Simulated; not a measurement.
Input (CAM-B3LYP/def2-TZVPD):

Input:
```yaml
crystal:
  periodic: [false, false, false]
  atoms:
    - {symbol: Pb, position_ang: [-0.00000000, -0.00000000, -0.40746333]}
    - {symbol: Cl, position_ang: [0.00000000, 0.00000000, 1.96541136]}
basis:
  gaussian:
    orbitals: def2-TZVPD
hamiltonian:
  xc: {name: CAM-B3LYP}
total_charge: 2
magnetization: {spin_polarized: true, initial_magnetization: 1}
```

Output:

```
Functional definition: CAM-B3LYP
integrals: 0.04 GiB planned
760 factors; their error is unknown
integrals: 0.07 GiB planned
243 factors; integrals over basis functions are off by at most 8.0e-5 eV
mean field: 0.48 GiB planned
mean field evaluation 1: about -17731.6709 eV, gradient 5.3e1 eV
mean field evaluation 2: about -17607.0266 eV, gradient 1.3e2 eV
mean field evaluation 4: about -17747.4332 eV, gradient 5.4e0 eV
mean field evaluation 8: about -17747.6572 eV, gradient 8.4e-2 eV
mean field evaluation 16: about -17747.7040 eV, gradient 1.8e-4 eV
mean field evaluation 32: about -17748.0445 eV, gradient 1.3e-2 eV
mean field -17748.04449396 eV, -652.2286050966 hartree, gradient 1.4e-6 eV, S^2 0.753722; 4 other end points of the search recorded, 0 dependent functions left out
reference -17748.04458349 eV, -652.2286083864 hartree; 19, 18 occupied and 83, 84 virtual orbitals, 760 factors
Total energy: -17748.04458349 eV, -652.2286083864 hartree
```

This state (charge 2, doublet) is run at the relaxed geometry of the species with charge 1 and multiplicity 1.
